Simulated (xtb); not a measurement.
C$_{3}$H$_{9}$B$_{3}$O$_{3}$, charge -1, doublet, at a GFN2-xTB geometry (a state made from the parent by changing its charge; the spin is typed, not shown lowest).

The xtb input:
```
$ xtb mol.xyz --gfn 1 --chrg -1 --uhf 1 --etemp 5000 --json

# file mol.xyz
18

C     -1.88263187    -2.25884204    -0.38435433
B     -0.90379848    -0.99872182    -0.09120778
O      0.47599836    -1.28150983    -0.06345170
B      1.33020729    -0.18054923     0.14340972
C      2.92066292    -0.49970419     0.12009244
O      0.88834620     1.03540238     0.38276883
B     -0.55303012     1.36862306     0.49315428
C     -0.95757719     2.71596764    -0.35332957
O     -1.39561160     0.19893558     0.14290532
H     -1.64898138    -2.72119801    -1.34237772
H     -2.92745075    -1.95594686    -0.40064314
H     -1.76618271    -3.02849623     0.37815295
H      3.21769911    -0.93884606    -0.83127412
H      3.18616817    -1.21476873     0.89825374
H      3.50985185     0.40162291     0.27540875
H     -2.00870109     2.97697420    -0.21890442
H     -0.36453224     3.57912747    -0.04623218
H     -0.79735130     2.58761777    -1.43139583
```

**Question.** What does this run give for the partial charges in atom order, total energy (a free energy at this electronic temperature)?

**Answer.** 
The partial charges in atom order is C1 -0.20, B2 0.51, O3 -0.57, B4 0.51, C5 -0.20, O6 -0.54, B7 0.30, C8 -0.18, O9 -0.54, H10 0.00, H11 0.00, H12 0.00, H13 0.00, H14 0.00, H15 0.00, H16 -0.03, H17 -0.03, H18 0.00. The total energy (a free energy at this electronic temperature) is -29.9869 Eh.
